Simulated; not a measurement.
A set of 12 reactions (group exchange), with CCSD(T)/CBS values in kJ/mol:

```json
{"reaction": "`CSC(C)C` + `CCCN` → `CCCCN` + `CC(C)S`", "ΔE": "-4.9"}
{"reaction": "`OB[SiH]1C[SiH2]1` + `CS[SiH3]` → `OBCS[SiH3]` + `C1[SiH2][SiH2]1`", "ΔE": "-13.2"}
{"reaction": "`BC[SiH](F)Cl` + `C=C` → `C=CC[SiH](F)Cl` + BH₃", "ΔE": "56.8"}
{"reaction": "`OCC=S` + `C=CCF` → `C=C(C=S)CF` + CH₃OH", "ΔE": "-12.9"}
{"reaction": "`[OH][AlH][CH2]S` + `BOC(C)=O` → `B[O][AlH][CH2]S` + `CC(=O)O`", "ΔE": "-30.3"}
{"reaction": "`C[S][AlH2]` + `C=C[O][InH2]` → `C[S][AlH][O][InH2]` + `C=C`", "ΔE": "-206.6"}
{"reaction": "`CCCCCCCCCl` + `C=CC` → `C=CCCCl` + `CCCCCCC`", "ΔE": "3.6"}
{"reaction": "`[AlH2][SiH2]S` + `[CH3][AlH][OH]` → `[CH3][Al]([OH])[AlH2]` + `[SiH3]S`", "ΔE": "4.8"}
{"reaction": "`C#CC` + `CNC=O` → `CNC(C)=O` + `C#C`", "ΔE": "-2.2"}
{"reaction": "`O[SiH2]/N=C/F` + `C=[CH][AlH2]` → `C=[C]([AlH2])[SiH2]O` + `N=CF`", "ΔE": "50.4"}
{"reaction": "`COC(=O)C1CC1` + `CC=O` → `CC(=O)C1CC1` + `COC=O`", "ΔE": "-8.1"}
{"reaction": "`[AlH2][CH2]CBr` + `[CH3][InH2]` → `[AlH2][CH2][InH2]` + `CCBr`", "ΔE": "-35.8"}
```

Calculated with an electronic-structure code (gas phase, PBE0-D4/def2-TZVP geometries, no zero-point term in ΔE). CCSD(T)/CBS adds triple-zeta CCSD(T) − MP2 to the extrapolated MP2 energy (def2 sets, frozen cores). This one scheme is used for every species. DFT in def2-TZVPP. B3LYP here is the variant with VWN-RPA as its local correlation; programs differ in this. def2 core potentials past Kr. For Br, In outer-core shells are correlated without core-valence functions, which leaves a few kJ/mol of doubt a bond. Scalar relativity is left out up to krypton. One conformer a species, not always the lowest.

Q: Give the mean, mean absolute and largest difference (level minus CCSD(T)/CBS, kJ/mol) for: PBE-D4, r2SCAN-D4, PBE0-D4, B3LYP-D4, ωB97M-V, B2PLYP, PBE0, B3LYP, MP2/def2-TZVPP, CCSD/def2-TZVPP, CCSD(T)/def2-TZVPP, MP2/def2-QZVPP, HF/CBS(def2), MP2/CBS(def2). (Best estimate.)

A: Computed: 
```tsv
level	mean	mean absolute	largest
PBE-D4	4.8	6.9	30.4
r2SCAN-D4	3.1	4.4	14.8
PBE0-D4	3.2	4.7	21.8
B3LYP-D4	2.2	3.8	12.3
ωB97M-V	2.1	3.3	9.6
B2PLYP	1.5	2.3	6.8
PBE0	3.9	5.2	22.0
B3LYP	3.4	4.5	11.8
MP2/def2-TZVPP	-1.1	2.2	-4.6
CCSD/def2-TZVPP	-0.3	1.7	-4.1
CCSD(T)/def2-TZVPP	-0.2	0.9	-2.8
MP2/def2-QZVPP	-1.0	2.3	-5.8
HF/CBS(def2)	0.0	5.3	15.1
MP2/CBS(def2)	-0.9	2.5	-6.4
```

The largest T1 diagnostic in the set is 0.017, for `C=C[O][InH2]` (customary mark 0.02).

CCSD(T)/CBS is a level of theory with its own doubt, and the functionals carry their triple-zeta basis error, so these figures describe this set and don't rank the functionals.

Wall times of runs on species here (4 to 26 atoms): PBE-D4/def2-TZVPP single point (47 runs), 0.4 to 6 s each on 2 to 4 threads, plus one NVIDIA H100 GPU for 4 of the runs; r2SCAN-D4/def2-TZVPP single point (47 runs), 0.65 to 7 s each on 2 to 4 threads, plus one NVIDIA H100 GPU for 4 of the runs; MP2/def2-QZVPP single point (37 runs), 4 to 60 s each on 2 to 4 threads, plus one NVIDIA H100 GPU for 4 of the runs; PBE0-D4/def2-TZVP vibrational analysis (38 runs), 3.5 s to 5.4 min each on 2 to 4 threads, plus one NVIDIA H100 GPU for 2 of the runs. They ran on various AMD EPYC, Arm Neoverse and Intel Xeon processors (where recorded). Some hosts and some GPUs were shared, so the times are rough. The program was a development build.
